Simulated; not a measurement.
The numbers below are computed, except where a source is named.
Spin polarisation of the 5f4 shell in Np. Start: [Rn] 5f(up 2, down 2) 6d(up 0.5, down 0.5) 7s2; electrons of 5f are moved from spin down to spin up, other shells keep equal spins. Code: a radial shooting solver on a logarithmic mesh with Libxc functionals. Model: scalar-relativistic Kohn-Sham, r2SCAN, spin-polarised, spherical densities, finite nucleus; meta-GGA in the generalised Kohn-Sham scheme; Fermi nuclear charge, rms radius of each element as measured or else 0.836 A^(1/3) + 0.57 fm.

| moment (Bohr magnetons) | E - E(0) (eV) | e(5f up) (eV) | e(5f down) (eV) | 6d down minus up (eV) | 7s down minus up (eV) |
|---|---|---|---|---|---|
| 0 | 0.000 | -4.095 | -4.095 | 0.000 | 0.000 |
| 1 | -0.183 | -4.443 | -3.713 | 0.183 | 0.073 |
| 2 | -0.731 | -4.757 | -3.295 | 0.368 | 0.147 |
| 3 | -1.646 | -5.036 | -2.839 | 0.559 | 0.223 |
| 4 | -2.930 | -5.279 | -2.341 | 0.758 | 0.302 |

At moment 4 the spin-polarisation energy is -2.930 eV and the 5f exchange splitting 2.937 eV, that is 0.734 eV per Bohr magneton; E = -I m^2/4 would give I = 0.733 eV.

Cost: 5 timed runs behind this needed 0.4 to 0.44 s of wall time each (median 0.41 s), on one thread (processor not recorded).
